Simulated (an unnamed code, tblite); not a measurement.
Isomers of ScC4 (doublet), found by a short tight-binding search and relaxed with PBE0-D4/def2-SVP in the unnamed code.

The xTB rows come from tblite.

Run but left out: HF/def2-TZVPP, MP2/def2-TZVPP, CCSD/def2-TZVPP, CCSD(T)/def2-TZVPP (A: ⟨S²⟩ 1.55, where a pure state has 0.75).

Other spin states were run for one of them alone.

A:

Cartesian coordinates in Å:
```
Sc 0.2774 -0.6621 -1.2006
C -1.4949 0.4564 -0.6435
C -0.7623 0.5444 0.3849
C 0.4689 0.1550 0.8840
C 1.5108 -0.4938 0.5752
```

B:

```xyz
5

Sc   -0.2222   -0.5709    0.0987
C     1.4718    0.3697   -1.0782
C    -1.0468    0.4810    1.6366
C    -1.8114    0.5933    0.6282
C     1.6086   -0.8731   -1.2852
```

Question: Estimate their order by electronic energy at r2SCAN0-D4/def2-TZVP, counted from the lowest.

Answer: A (0.0) < B (57.9), in kcal/mol.

Question: Do the other levels pick the same lowest one?

Answer: All that were run do. Energies above each level's lowest (kcal/mol):

```
               level    A     B
            GFN1-xTB  0.0  21.4
            GFN2-xTB  0.0  13.9
    PBE-D4/def2-TZVP  0.0  55.4
   BLYP-D4/def2-TZVP  0.0  51.3
 r2SCAN-D4/def2-TZVP  0.0  55.8
   PBE0-D4/def2-TZVP  0.0  58.7
r2SCAN0-D4/def2-TZVP  0.0  57.9
```
Point groups (tolerance 0.1 Å): A not assigned, B not assigned. Lower isomers may exist.

Time and hardware: timed runs behind this (inputs of 5 atoms), on Intel Xeon 6975P-C. For example: r2SCAN0-D4/def2-TZVP single point in the unnamed code (2 runs), 5 to 9.5 s each on 4 threads. The hosts were shared, and the unnamed code was a development build.
